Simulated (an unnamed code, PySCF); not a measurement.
Reaction R1 + R2 → P1, each structure at its B3LYP-D3(BJ)/def2-TZVP stationary point, reached from a drawn start (curvature not checked).
R1: H2O (SMILES O), charge 0, multiplicity 1.
P1, BGeH7O2 (SMILES B[O][GeH3].O) (charge 0, multiplicity 1, Z-matrix in Å and degrees):
```
O
B 1 1.3451
H 2 1.1966 1 117.71
H 2 1.2003 3 121.49 1 -179.86
Ge 1 1.8264 2 127.31 3 -179.97
H 5 1.5285 1 105.87 2 -120.22
H 5 1.5302 6 113.22 1 115.23
H 5 1.5369 6 112.82 7 129.03
H 1 1.9747 2 133.50 3 4.78
O 9 0.9691 1 146.64 2 177.12
H 10 0.9619 9 105.66 1 123.01
```
R2, BGeH5O (SMILES B[O][GeH3]) (charge 0, multiplicity 1):
```xyz
8

O      0.6862    -0.5392     0.0000
Ge    -1.1256    -0.5080     0.0000
H     -1.5351    -1.9839     0.0000
H     -1.5835     0.2225    -1.2707
H     -1.5835     0.2225     1.2707
B      1.4760     0.5481     0.0000
H      1.0044     1.6558     0.0000
H      2.6612     0.3821     0.0000
```

| level | reaction energy (kcal/mol) | minus MP2/CBS(aug-cc-pVTZ, aug-cc-pVQZ) + ΔCCSD(T)/aug-cc-pVTZ |
|---|---|---|
| PBE-D4/def2-TZVPPD | -5.51 | -0.13 |
| BLYP/def2-TZVPPD | -3.21 | 2.17 |
| BLYP-D4/def2-TZVPPD | -5.31 | 0.08 |
| r2SCAN/def2-TZVPPD | -5.09 | 0.30 |
| r2SCAN-D3(BJ)/def2-TZVPPD | -5.47 | -0.09 |
| r2SCAN-D4/def2-TZVPPD | -5.42 | -0.03 |
| PBE0/def2-TZVPPD | -4.37 | 1.01 |
| BHLYP-D3(BJ)/def2-TZVPPD | -5.70 | -0.32 |
| CAM-B3LYP-D3(BJ)/def2-TZVPPD | -5.78 | -0.40 |
| B2PLYP/def2-TZVPPD | -4.52 | 0.86 |
| MP2/aug-cc-pVTZ | -5.60 | -0.22 |
| MP2/CBS(aug-cc-pVTZ, aug-cc-pVQZ) | -5.34 | 0.04 |
| CCSD/aug-cc-pVDZ | -5.45 | -0.07 |
| MP2/CBS(aug-cc-pVTZ, aug-cc-pVQZ) + ΔCCSD(T)/aug-cc-pVTZ | -5.38 | 0.00 |

 The comparison column counts from a level with limits of its own.

P less R. No zero-point or thermal terms; no spin–orbit coupling. One arrangement of each flexible species, with no search for the lowest. No counterpoise correction.

Correlated levels freeze the cores. In cc and def2 sets filled d and f shells under p-block atoms count as core. CBS: X⁻³ extrapolation of the correlation energy, Hartree–Fock from the larger set.

Programs: unnamed code (Gaussian basis) for Hartree–Fock, density functionals and correlated methods; PySCF for the D3/D4 terms. No computed number here is a measurement.

The unnamed code is a quantum-chemistry and plane-wave program.
